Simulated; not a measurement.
Cr, 24 electrons, occupied as [Ar] 3d5 4s1 (the NIST ground configuration). Calculated with a radial shooting solver on a logarithmic mesh with Libxc functionals: non-relativistic Kohn-Sham, RPBE, spin-unpolarised, spherical densities, point nucleus.

Unscreened Slater integrals over Kohn-Sham orbitals (hartree).

F0(3d,3d): 0.64517
F2(3d,3d): 0.27993
F4(3d,3d): 0.17104
F0(3d,4s): 0.32405
G2(3d,4s): 0.052509
F0(3d,3p): 0.76287
F2(3d,3p): 0.34289
G1(3d,3p): 0.42441
G3(3d,3p): 0.25307
F0(3d,3s): 0.78115
G2(3d,3s): 0.31661
F0(4s,4s): 0.25782
F0(4s,3p): 0.33898
G1(4s,3p): 0.016331
F0(4s,3s): 0.34029
G0(4s,3s): 0.011422
F0(3p,3p): 0.93379
F2(3p,3p): 0.46674
F0(3p,3s): 0.96080
G1(3p,3s): 0.63706
F0(3s,3s): 0.99047

Derived for the open shells (J is the average intra-shell exchange parameter used in DFT+U). 3d: Racah B = F2/49 - 5 F4/441 = 0.003774 hartree, C = 35 F4/441 = 0.01357 hartree, C/B = 3.60, F4/F2 = 0.611, J = (F2 + F4)/14 = 0.03221 hartree.

Timing: the calculation behind this took 0.09 s on one thread (processor not recorded).
